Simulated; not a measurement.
Reactions of `OB(O)CF`.

Gas-phase electronic energies from the program, PBE0-D4/def2-TZVP geometries. CCSD(T)/CBS adds triple-zeta CCSD(T) − MP2 to the extrapolated MP2 energy (def2 sets, frozen cores). This one scheme is used for every species. Functionals use def2-TZVPP. def2 core potentials past Kr. For I, Se, Te, Y outer-core shells are correlated without core-valence functions, which leaves a few kJ/mol of doubt a bond. Scalar relativity is left out up to krypton. One conformer a species, not always the lowest.

```csv
reaction,CCSD(T)/CBS(def2) (kcal/mol)
`OB(O)CF` → `[CH]F` + `OBO`,90.5
`OB(O)CF` + `N=COCN` → `NCB(O)O` + `N=COCF`,?
`OB(O)CF` + SiH₄ → `OB([SiH3])CF` + H₂O,32.6
`OB(O)CF` + `N=C(N)BCl` → `OB(Cl)CF` + `N=C(N)BO`,-1.8
`OB(O)CF` + HI → `OB(O)CI` + H–F,-17.8
`OB(O)CF` + `[SiH3][Te]CCl` → `OB(O)[Te][SiH3]` + `FCCCl`,-19.1
`OB(O)CF` + `C[SeH]` → `C[Se]B(O)O` + `CF`,?
`OB(O)CF` + H–F → `OB(F)CF` + H₂O,-8.7
`OB(O)CF` + `COC=C=N` → `COB(O)O` + `N=C=CCF`,-49.6
`OB(O)CF` + `[F][Y]([F])[F]` → `OB(F)CF` + `[OH][Y]([F])[F]`,?
```

Fill in the missing values. (An estimate is asked.)

The calculation gave: `OB(O)CF` + `N=COCN` → `NCB(O)O` + `N=COCF`: -7.6 kcal/mol; `OB(O)CF` + `C[SeH]` → `C[Se]B(O)O` + `CF`: -17.9 kcal/mol; `OB(O)CF` + `[F][Y]([F])[F]` → `OB(F)CF` + `[OH][Y]([F])[F]`: +3.7 kcal/mol.

Largest T1 diagnostic: 0.018, for `[CH]F`.

Wall times of runs on species here (2 to 11 atoms): PBE0-D4/def2-TZVPP single point (27 runs), 0.15 to 6.5 s each; PBE0-D4/def2-TZVP vibrational analysis (20 runs), 0.8 s to 3.1 min each. They ran on 2 to 4 threads of various AMD EPYC, Arm Neoverse and Intel Xeon processors (where recorded). Some hosts were shared with other jobs. The program was a development build.
